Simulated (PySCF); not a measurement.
Job file and geometry (Å, from GFN2-xTB) of an NMR shielding run on SMILES CC(C)NN([SiH3])C(C)C, C₆H₁₈N₂Si, GIAO PBE0/pcSseg-1 NMR shielding, non-relativistic, gas phase (PySCF); density fitting, a coarse starting grid and PySCF grid level 2 are the driver's defaults:

```
$ OMP_NUM_THREADS=1 python probes_run.py task.json out

{"job": {"kind": "nmr", "xc": "PBE0", "basis": "pcSseg-1"}, "charge": 0, "multiplicity": 1}
C      2.352596     1.084670     0.495686
C      1.505261    -0.014109    -0.151049
C      2.370656    -1.244577    -0.431290
N      0.370665    -0.277072     0.730164
N     -0.852876    -0.630450     0.122185
Si    -1.079643    -2.069808    -0.790145
C     -1.828814     0.447033     0.154675
C     -1.444072     1.611189    -0.759740
C     -2.037556     0.931675     1.588258
H      3.146229     1.400034    -0.176866
H      1.732793     1.943789     0.736425
H      2.799200     0.717418     1.416718
H      1.095161     0.357305    -1.095370
H      3.198570    -0.981166    -1.085591
H      2.779313    -1.634013     0.500439
H      1.788000    -2.027827    -0.909938
H      0.619278    -0.981597     1.419367
H     -0.380109    -3.128178    -0.054396
H     -0.555516    -2.024541    -2.168283
H     -2.520514    -2.299260    -0.833564
H     -2.764262     0.014705    -0.214136
H     -0.540880     2.092820    -0.395500
H     -1.271040     1.251790    -1.771837
H     -2.245177     2.345834    -0.785204
H     -2.804965     1.700890     1.616288
H     -1.107700     1.337862     1.975918
H     -2.344492     0.102009     2.219782
```

Task: What does the program print?

Result: 
```
coarse grid: 21424 points
cycle   1  E = -637.7207520353  dE =  7.307e-01  |g| = 5.156e-01  |ddm| = 4.415e+00
cycle   2  E = -637.7111861668  dE =  9.566e-03  |g| = 5.578e-01  |ddm| = 1.009e+00
cycle   3  E = -637.7896243098  dE = -7.844e-02  |g| = 6.598e-02  |ddm| = 5.727e-01
cycle   4  E = -637.7902927402  dE = -6.684e-04  |g| = 3.614e-02  |ddm| = 9.718e-02
cycle   5  E = -637.7905745771  dE = -2.818e-04  |g| = 6.820e-03  |ddm| = 4.118e-02
cycle   6  E = -637.7905836621  dE = -9.085e-06  |g| = 2.154e-03  |ddm| = 7.726e-03
final grid: 197856 points
cycle   7  E = -637.8434214328  dE = -8.097e-05  |g| = 1.190e-02  |ddm| = 4.665e-02
cycle   8  E = -637.8434046133  dE =  1.682e-05  |g| = 1.445e-02  |ddm| = 2.528e-02
cycle   9  E = -637.8434574572  dE = -5.284e-05  |g| = 1.154e-03  |ddm| = 1.478e-02
cycle  10  E = -637.8434577245  dE = -2.673e-07  |g| = 3.930e-04  |ddm| = 1.551e-03
cycle  11  E = -637.8434577563  dE = -3.184e-08  |g| = 9.182e-05  |ddm| = 3.990e-04
cycle  12  E = -637.8434577579  dE = -1.634e-09  |g| = 3.262e-05  |ddm| = 1.225e-04
cycle  13  E = -637.8434577581  dE = -2.117e-10  |g| = 7.795e-06  |ddm| = 2.862e-05
converged SCF energy = -637.8434577581

GIAO shielding tensors (ppm)
atom      isotropic    diamagn.    paramagn.     s11        s22        s33       span
  0 C      160.250     247.049     -86.799    137.388    157.516    185.845     48.458
  1 C      128.652     244.636    -115.984    105.139    117.499    163.317     58.178
  2 C      159.694     249.694     -90.000    143.009    152.151    183.924     40.915
  3 N      160.593     320.671    -160.078    117.837    175.215    188.729     70.892
  4 N      181.524     327.646    -146.121    144.144    151.867    248.563    104.419
  5 Si     403.114     882.823    -479.709    354.792    377.949    476.602    121.810
  6 C      128.916     242.115    -113.200    108.171    118.592    159.984     51.812
  7 C      161.577     249.719     -88.142    143.227    157.652    183.853     40.626
  8 C      164.808     247.045     -82.237    142.055    163.494    188.874     46.819
  9 H       30.727      29.874       0.853     26.265     28.059     37.856     11.590
 10 H       30.119      30.944      -0.825     25.279     29.907     35.171      9.892
 11 H       30.829      30.871      -0.042     27.920     28.748     35.818      7.897
 12 H       29.159      34.608      -5.449     26.601     29.731     31.145      4.544
 13 H       30.503      30.049       0.454     25.909     27.944     37.655     11.746
 14 H       31.096      31.716      -0.620     28.377     28.811     36.098      7.721
 15 H       29.941      32.470      -2.529     25.016     29.979     34.828      9.812
 16 H       30.172      37.865      -7.693     22.090     32.164     36.262     14.172
 17 H       26.925      31.909      -4.985     23.971     24.918     31.885      7.915
 18 H       26.502      31.288      -4.786     23.012     24.358     32.135      9.124
 19 H       27.017      31.387      -4.370     23.219     25.564     32.267      9.048
 20 H       28.814      33.047      -4.233     24.812     28.257     33.373      8.561
 21 H       30.462      32.751      -2.289     26.944     30.948     33.493      6.549
 22 H       30.686      32.230      -1.544     26.952     29.075     36.032      9.081
 23 H       30.776      30.483       0.293     26.246     28.177     37.905     11.658
 24 H       31.035      29.370       1.664     26.433     28.745     37.926     11.493
 25 H       29.497      31.297      -1.800     24.868     31.199     32.425      7.557
 26 H       30.903      30.475       0.428     26.686     28.288     37.736     11.051
```

Task: Turn these shieldings into chemical shifts. δ = σ(ref) − σ, references computed at the same level: TMS for ¹³C (σ = 186.93 ppm) and ²⁹Si (σ = 349.16 ppm) and ¹H (σ = 31.72 ppm); ¹⁵N (σ = 267.73 ppm) vs NH3.

Result: Averaging equivalent atoms: C 1: 58.3; C 6: 58.0; C 0/2: 27.0; C 7/8: 23.7; N 3: 107.1; N 4: 86.2; Si 5: -54.0; H 17/18/19: 4.90; H 20: 2.90; H 12: 2.56; H 16: 1.54; H 9/10/11/13/14/15: 1.18; H 21/22/23/24/25/26: 1.16 ppm. Experimental scales use liquid or dissolved standards, which lie at an offset from isolated NH3 (liquid NH3: subtract about 20 ppm).

Size and cost of the density-fitted run: 250 basis functions, about 4 core-minutes.
